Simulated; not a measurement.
Geometry optimisation, DFT PBE, scalar-relativistic, plane waves, PAW.

input.yaml

```yaml
accuracy: low
crystal:
  lattice:
    - [11.518769, 0.0, 0.0]
    - [3.83959, 6.650365, 0.0]
    - [0.0, 0.0, 18.128765]
  atoms:
    - { symbol: H, position: [0.1111111, 0.1666667, 0.055161] }
    - { symbol: H, position: [0.4444444, 0.1666667, 0.055161] }
    - { symbol: H, position: [0.7777778, 0.1666667, 0.055161] }
    - { symbol: H, position: [0.1111111, 0.6666667, 0.055161] }
    - { symbol: H, position: [0.4444444, 0.6666667, 0.055161] }
    - { symbol: H, position: [0.7777778, 0.6666667, 0.055161] }
    - { symbol: Si, position: [0.1111111, 0.1666667, 0.1379024] }
    - { symbol: Si, position: [0.4444444, 0.1666667, 0.1379024] }
    - { symbol: Si, position: [0.7777778, 0.1666667, 0.1379024] }
    - { symbol: Si, position: [0.1111111, 0.6666667, 0.1379024] }
    - { symbol: Si, position: [0.4444444, 0.6666667, 0.1379024] }
    - { symbol: Si, position: [0.7777778, 0.6666667, 0.1379024] }
    - { symbol: Si, position: [-0.1111111, 0.3333333, 0.181135] }
    - { symbol: Si, position: [0.2222222, 0.3333333, 0.181135] }
    - { symbol: Si, position: [0.5555556, 0.3333333, 0.181135] }
    - { symbol: Si, position: [-0.1111111, 0.8333333, 0.181135] }
    - { symbol: Si, position: [0.2222222, 0.8333333, 0.181135] }
    - { symbol: Si, position: [0.5555556, 0.8333333, 0.181135] }
    - { symbol: Si, position: [-0.1111111, 0.3333333, 0.3108326] }
    - { symbol: Si, position: [0.2222222, 0.3333333, 0.3108326] }
    - { symbol: Si, position: [0.5555556, 0.3333333, 0.3108326] }
    - { symbol: Si, position: [-0.1111111, 0.8333333, 0.3108326] }
    - { symbol: Si, position: [0.2222222, 0.8333333, 0.3108326] }
    - { symbol: Si, position: [0.5555556, 0.8333333, 0.3108326] }
    - { symbol: Si, position: [0.0, 0.0, 0.3540652] }
    - { symbol: Si, position: [0.3333333, 0.0, 0.3540652] }
    - { symbol: Si, position: [0.6666667, 0.0, 0.3540652] }
    - { symbol: Si, position: [0.0, 0.5, 0.3540652] }
    - { symbol: Si, position: [0.3333333, 0.5, 0.3540652] }
    - { symbol: Si, position: [0.6666667, 0.5, 0.3540652] }
    - { symbol: F, position: [0.3333333, 0.0, 0.4483904] }
    - { symbol: F, position: [0.6666667, 0.0, 0.4483904] }
    - { symbol: F, position: [0.0, 0.5, 0.4483904] }
    - { symbol: F, position: [0.3333333, 0.5, 0.4483904] }
    - { symbol: F, position: [0.6666667, 0.5, 0.4483904] }
basis:
  ecutwfc: 420.0
kpoints:
  mp_grid: { grid: [1, 2, 1] }
hamiltonian:
  xc: pbe
  pseudopotentials: { kind: paw, paw: { folder: soft_1 } }
scf:
  occupations: { method: fermi_dirac, width: 0.05 }
  lower_state_search: "off"
relax:
  f_tol: 0.08
  max_steps: 25
  adjacent_minimum: "off"
  constraints: [{ sites: [0, 1, 2, 3, 4, 5, 6, 7, 8, 9, 10, 11] }]
```

Run as:

```bash
$ dft run input.yaml --threads 2 --pin off --max-ram 5120MiB --backend cpu --events-out ev --progress --plain --runs-dir out
```

Q: Where does it end, and by what steps?

A: The run converged. The threshold is loose, so the end isn't yet a minimum. The force dipped under the threshold on the way, but the program's further checks kept it going. Limits of this set-up: coarse k mesh, thin slab, slab without dipole correction, odd electron count without spin, low accuracy level. After 4 steps the energy has fallen by 0.488 eV; F31 moved furthest, 0.11 Å.

```csv
step,energy less start (eV),largest force component (eV/Å),accepted
0,0.0000,1.985,yes
1,-0.3054,1.357,yes
2,-0.4278,0.487,yes
3,-0.4879,0.062,yes
4,-0.4880,0.062,yes
```

```xyz
35
Lattice="11.5188 0.0000 0.0000 3.8396 6.6504 0.0000 0.0000 0.0000 18.1288" Properties=species:S:1:pos:R:3
H 1.920 1.108 1.000
H 5.759 1.108 1.000
H 9.599 1.108 1.000
H 3.840 4.434 1.000
H 7.679 4.434 1.000
H 11.519 4.434 1.000
Si 1.920 1.108 2.500
Si 5.759 1.108 2.500
Si 9.599 1.108 2.500
Si 3.840 4.434 2.500
Si 7.679 4.434 2.500
Si 11.519 4.434 2.500
Si -0.002 2.220 3.267
Si 3.838 2.219 3.266
Si 7.680 2.219 3.263
Si 1.917 5.544 3.266
Si 5.762 5.542 3.263
Si 9.598 5.542 3.259
Si -0.008 2.213 5.636
Si 3.832 2.214 5.630
Si 7.672 2.217 5.624
Si 1.915 5.548 5.633
Si 5.746 5.543 5.629
Si 9.594 5.538 5.615
Si -0.007 -0.001 6.336
Si 3.835 -0.005 6.390
Si 7.665 0.002 6.391
Si 1.913 3.328 6.397
Si 5.751 3.326 6.394
Si 9.588 3.328 6.391
F 3.845 -0.013 8.015
F 7.661 -0.001 8.017
F 1.917 3.325 8.024
F 5.755 3.325 8.020
F 9.586 3.328 8.018
```

Whether the end is a true minimum wasn't checked by a vibrational analysis.

Run time: 57 s on 2 threads of Arm Neoverse V1, with other jobs on the host, peak memory 1.8 GiB.
